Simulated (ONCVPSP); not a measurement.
**Varying the ONCV potential for U (Z = 92)**

Base potential:

uranium (U), optimised norm-conserving Vanderbilt (ONCV), made with ONCVPSP 4.0.1 (PBE, scalar-relativistic). Core [Xe] 4f14 5d10, reference 5f3 6s2 6p6 6d2 7s1. Waves: 6s+7s: rc 2.35 bohr, ncon 4, nbas 7, qcut 5.5 1/bohr, 2 projectors; 6p: rc 1.95 bohr, ncon 5, nbas 10, qcut 4.9 1/bohr, 2 projectors, debl 1.6 Ha; 6d: rc 3.80 bohr, ncon 4, nbas 9, qcut 3.8 1/bohr, 2 projectors, debl 0.7 Ha; 5f: rc 1.15 bohr, ncon 4, nbas 7, qcut 8.4 1/bohr, local. Local part: the f channel. Core correction: polynomial model core, fcfact 0.7.

Cutoffs, loose and tight: the cutoffs (Ha) at which the residual kinetic energy of the hardest occupied pseudo-wave falls to 1 and 0.1 mHa per electron. They do not see the model core or the augmentation charge, which bear on the density cutoff. Test errors are all-electron minus pseudo excitation energies from the reference, over the configurations 5f3 6s2 6p6 6d1 7s2; 5f3 6s2 6p6 6d1 7s1; 5f3 6s2 6p6 6d1 7s0; 5f4 6s2 6p6 6d1 7s0. A dash means not determined; rows that change the core or the reference have their own tests.

A true bound ghost makes a file unfit for plane-wave use even where its test errors are small: the radial tests pick states by their node count and pass the ghost by.

```tsv
change	outcome	cutoff, loose	cutoff, tight	bound ghosts	GHOST(+) flags above zero	largest test error (meV)
base	generated	138 Ha	159 Ha	s, p	s, d	-98
all radii but the core radius scaled by about 0.79 (s 1.86, p 1.54, d 3.02, f 0.92 bohr)	failed: ERROR pspot: first pseudo wave function has node, program will stop	–	–	–	–	–
all radii but the core radius scaled by about 0.85 (s 2.00, p 1.66, d 3.24, f 0.98 bohr)	failed: ERROR pspot: first pseudo wave function has node, program will stop	–	–	–	–	–
all radii but the core radius scaled by about 0.92 (s 2.16, p 1.80, d 3.50, f 1.06 bohr)	generated	162 Ha	187 Ha	s, p	s, d	-103
all radii but the core radius scaled by about 1.08 (s 2.54, p 2.10, d 4.10, f 1.24 bohr)	generated	117 Ha	136 Ha	s, p, d	none	-95
all radii but the core radius scaled by about 1.14 (s 2.68, p 2.22, d 4.34, f 1.32 bohr)	generated	101 Ha	120 Ha	s, p, d	none	-101
all radii but the core radius scaled by about 1.25 (s 2.94, p 2.44, d 4.76, f 1.44 bohr)	generated	78 Ha	98 Ha	s, d, p	none	-103
```

Q: What comes out with this change to the base: all radii but the core radius scaled by about 1.32 (s 3.10, p 2.56, d 5.00, f 1.52 bohr)?

A: outcome: generated; cutoff, loose: 50 Ha; cutoff, tight: 86 Ha; bound ghosts: s; GHOST(+) flags above zero: p, d; largest test error (meV): -89.

Reading the sweep of the scale of all radii but the core radius (base = 1) (base included, trends over the rows without a ghost): Bound ghosts are found at 0.92, 1, 1.08, 1.14, 1.25, 1.32. Every judged row has one, so this setting neither creates nor removes them. The generation fails at 0.79, 0.85.

Run times: 8 timed runs behind this (2 unconverged or failed) lasted 0.24 to 6.1 s of wall time each (median 5.4 s), on one thread (processor not recorded).
